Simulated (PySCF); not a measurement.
Potential energy surface of H2N (cation, charge +1), singlet (an excited state: the ground state is a triplet): symmetric bend, bond length relaxed. Scanned: H-N-H angle. Other coordinates (N-H bond length) were minimised at B3LYP/def2-TZVP.

Calculation: CCSD(T) on RHF/cc-pVTZ, 1 core orbital frozen in PySCF.

Scanned values (°): 180, 172, 164, 156, 148, 140, 132, 124, 116, 108, 100, 92, 84, 76, 68, 60.

At which scan points does the profile have its minima and maxima, and how high do they lie?

Lower than their neighbours: 108° (0.0 kcal/mol). Higher than their neighbours: 180° (20.7 kcal/mol, end of the scan), 60° (35.9 kcal/mol, end of the scan). The whole profile spans 35.9 kcal/mol.
